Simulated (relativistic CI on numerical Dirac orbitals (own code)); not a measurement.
**Electric-dipole lines of Rn50+**

These numbers are calculated, not measured: Dirac-Coulomb-Breit CI, separate exchange-only KLI orbitals for each configuration, QED by a radiative potential, unscaled Slater integrals (own radial code, finite nucleus).

Configurations in the expansion (outside the closed core [Ar] 3d10): 4s²4p⁶, 4s²4p⁵4d, 4s²4p⁵4f, 4s4p⁶4d, 4s4p⁶4f, 4p⁶4d4f, 4s²4p⁵5s, 4p⁶4d², 4p⁵4d³, 4p⁵4d²4f, 4p⁵4d²5s, 4p⁶4f², 4p⁵4d4f², 4p⁵4f³, 4p⁵4f²5s. Double excitations out of closed p, d and f shells are left out; levels of such configurations are missing from the list, as are those of other unlisted configurations, and high levels can miss mixing partners.

| λ vac (Å) | Lower | Upper | A (s⁻¹) | E lower (Ry) | E upper (Ry) |
| --- | --- | --- | --- | --- | --- |
| 28.685 | 4p⁶4d² ¹G4 [40] | 4p⁵4d³ ¹G°4 [167] | 6.53e+12 | 86.018 | 117.786 |
| 28.695 | 4s²4p⁶ ¹S0 [1] | 4s²4p⁵4d ¹P°1 [11] | 5.70e+12 | 0.000 | 31.757 |
| 33.685 | 4s²4p⁵4d ¹D°2 [7] | 4s4p⁶4d ¹D2 [25] | 1.52e+12 | 17.848 | 44.900 |
| 34.149 | 4s²4p⁵4d ³P°1 [3] | 4s4p⁶4d ³D1 [22] | 1.88e+12 | 14.570 | 41.255 |
| 34.163 | 4s²4p⁵4d ³F°3 [4] | 4s4p⁶4d ³D2 [23] | 2.44e+12 | 14.774 | 41.449 |
| 34.343 | 4s²4p⁵4f ³G5 [18] | 4s4p⁶4f ³F°4 [32] | 2.31e+12 | 36.314 | 62.848 |
| 34.349 | 4s²4p⁵4d ³F°4 [6] | 4s4p⁶4d ³D3 [24] | 2.19e+12 | 17.609 | 44.139 |
| 34.414 | 4s²4p⁵4f ³G4 [16] | 4s4p⁶4f ³F°3 [31] | 2.28e+12 | 35.630 | 62.110 |
| 35.329 | 4s²4p⁵4d ³D°3 [8] | 4s4p⁶4d ³D3 [24] | 1.03e+12 | 18.345 | 44.139 |
| 40.620 | 4p⁶4d² ³F2 [36] | 4p⁶4d4f ³G°3 [106] | 2.09e+12 | 82.450 | 104.884 |
| 42.179 | 4p⁶4d² ¹G4 [40] | 4p⁶4d4f ¹H°5 [127] | 1.93e+12 | 86.018 | 107.622 |
| 43.382 | 4s²4p⁵4d ³D°2 [5] | 4s²4p⁵4f ³F3 [17] | 6.17e+11 | 14.913 | 35.919 |
| 43.391 | 4s²4p⁵4d ³F°2 [10] | 4s²4p⁵4f ³G3 [26] | 7.70e+11 | 29.875 | 50.877 |
| 43.694 | 4s²4p⁵4d ³F°3 [4] | 4s²4p⁵4f ³G4 [16] | 7.57e+11 | 14.774 | 35.630 |
| 45.704 | 4s²4p⁶ ¹S0 [1] | 4s²4p⁵4d ¹P°1 [9] | 1.60e+12 | 0.000 | 19.938 |
| 45.879 | 4p⁶4d² ³F4 [42] | 4p⁵4d³ ³F°4 [134] | 1.70e+12 | 88.859 | 108.722 |
| 48.500 | 4s²4p⁵4d ³P°2 [12] | 4s²4p⁵4f ³D3 [28] | 6.99e+11 | 33.123 | 51.912 |
| 48.719 | 4s²4p⁵4d ³F°4 [6] | 4s²4p⁵4f ³G5 [18] | 5.88e+11 | 17.609 | 36.314 |
| 48.991 | 4s²4p⁵4d ³D°3 [8] | 4s²4p⁵4f ³F4 [20] | 5.40e+11 | 18.345 | 36.946 |
| 49.035 | 4s²4p⁵4d ³F°3 [13] | 4s²4p⁵4f ³G4 [29] | 5.85e+11 | 33.357 | 51.941 |

Terms are leading LS components. Brackets give the number of a level in order of energy, since labels repeat. The list gives strong lines, with weight on those to low levels, without lines whose two gauges differ by over a factor of 2.5, among the lowest 200 of 1757 levels, so that lines to higher ones, which can be the strongest, are missing. Levels whose partners in the same complex of configurations lie outside the list can be far off, and so can their lines. Rates are taken at the computed energies, electric ones in the length gauge.

At this charge energies of transitions that change n are usually good to better than 1 %, and those within a shell (Δn = 0) to a few per cent.

LS names give the leading component of a level, which can be under half, so a name can repeat, a term be missing and a line seem to break the LS rules.

The run behind this took 0.95 s on one thread of Intel Xeon 6975P-C (Granite Rapids). The host was shared with other jobs, which can slow a run.
